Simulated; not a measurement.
A set of 12 reactions (ligand exchange), with CCSD(T)/CBS values in kJ/mol:

```csv
reaction,ΔE
`COB(O)O[SiH3]` + `O[SiH](O)S` → `O[SiH](O)S[SiH3]` + `COB(O)O`,11.7
`O[SiH](O)[AlH2]` + `NCF` → `FC[NH][AlH2]` + `O[SiH2]O`,-120.5
`B[S][GeH3]` + `OB1CO1` → `BOB1CO1` + `[SH][GeH3]`,-20.8
`[AlH2][I]` + `[SiH3][AlH][SH]` → `[AlH2][S][AlH][SiH3]` + HI,29.8
`[CH3][AlH][O][SiH2][SiH3]` + `[NH2][AlH2]` → `[CH3][AlH][NH][AlH2]` + `O[SiH2][SiH3]`,69.1
`C[CH]([GeH3])Br` + `CN[SiH3]` → `C[N]([SiH3])[GeH3]` + `CCBr`,-27.4
`[SiH3]B1CN1` + `OB(Cl)CF` → `FCB(Cl)O[SiH3]` + `B1CN1`,-101.0
`CS[SiH2]S` + `OCO` → `OCO[SiH2]S` + CH₃SH,-31.1
`[CH3][GeH]([CH3])[SiH3]` + `[SiH3]SS` → `[SiH3]SS[SiH3]` + `[CH3][GeH2][CH3]`,-45.9
`CN[SiH2]N` + `C=N` → `C=N[SiH2]N` + CH₃NH₂,16.3
`O[Si@H](Cl)C[Si@H](O)Cl` + HCl → `O[SiH](Cl)Cl` + `C[SiH](O)Cl`,-80.8
`C[SiH2][GeH2][F]` + `OC(F)(F)F` → `[F][GeH2][O]C(F)(F)F` + `C[SiH3]`,-28.0
```

Isolated molecules relaxed with PBE0-D4/def2-TZVP; ΔE leaves out vibrations. CCSD(T)/CBS adds triple-zeta CCSD(T) − MP2 to the extrapolated MP2 energy (def2 sets, frozen cores). This one scheme is used for every species. DFT in def2-TZVPP. B3LYP here is the variant with VWN-RPA as its local correlation; programs differ in this. def2 core potentials past Kr. For Br, Ge, I outer-core shells are correlated without core-valence functions, which leaves a few kJ/mol of doubt a bond. Scalar relativity is left out up to krypton. One conformer a species, not always the lowest. Close contacts that the SMILES don't draw, and that count in the energies: H···Al 2.01 Å in `[AlH2][S][AlH][SiH3]`.

(1) Give the mean, mean absolute and largest difference (level minus CCSD(T)/CBS, kJ/mol) for: PBE-D4, r2SCAN-D4, B3LYP-D4, ωB97X-V, ωB97M-V, PBE, PBE0, B3LYP, HF/def2-TZVPP, SCS-MP2/def2-TZVPP, CCSD/def2-TZVPP, CCSD(T)/def2-TZVPP, MP2/def2-QZVPP, SCS-MP2/def2-QZVPP. (Best estimate.)

The largest T1 diagnostic in the set is 0.015, for `BOB1CO1` (customary mark 0.02).

CCSD(T)/CBS is a level of theory with its own doubt, and the functionals carry their triple-zeta basis error, so these figures describe this set and don't rank the functionals.

Answers

(1) The program gave:
```csv
level,mean,mean absolute,largest
PBE-D4,5.9,11.1,23.4
r2SCAN-D4,0.6,3.6,-7.2
B3LYP-D4,0.4,2.2,4.2
ωB97X-V,-0.3,2.1,4.3
ωB97M-V,-1.5,1.5,-4.3
PBE,5.9,11.3,25.0
PBE0,4.0,8.0,17.3
B3LYP,0.6,5.1,13.9
HF/def2-TZVPP,-5.9,15.9,35.0
SCS-MP2/def2-TZVPP,-3.5,5.3,-13.3
CCSD/def2-TZVPP,-0.6,3.4,-6.8
CCSD(T)/def2-TZVPP,-0.3,2.6,-5.4
MP2/def2-QZVPP,-2.7,3.6,-11.2
SCS-MP2/def2-QZVPP,-3.6,5.5,-11.2
```

Wall-clock times of runs on species here (2 to 14 atoms): PBE-D4/def2-TZVPP single point (48 runs), 0.25 to 18 s each on 2 to 4 threads, plus one NVIDIA H100 GPU for 3 of the runs; wB97X-V/def2-TZVPP single point (48 runs), 0.6 to 31 s each on 2 to 4 threads, plus one NVIDIA H100 GPU for 3 of the runs; MP2/def2-QZVPP single point (37 runs), 3.4 to 84 s each on 2 to 4 threads, plus one NVIDIA H100 GPU for 5 of the runs; PBE0-D4/def2-TZVP vibrational analysis (37 runs), 1.5 s to 9.5 min each on 2 to 4 threads. They ran on various AMD EPYC, Arm Neoverse and Intel Xeon processors (where recorded). Some hosts and some GPUs were shared, and the program was a development build.
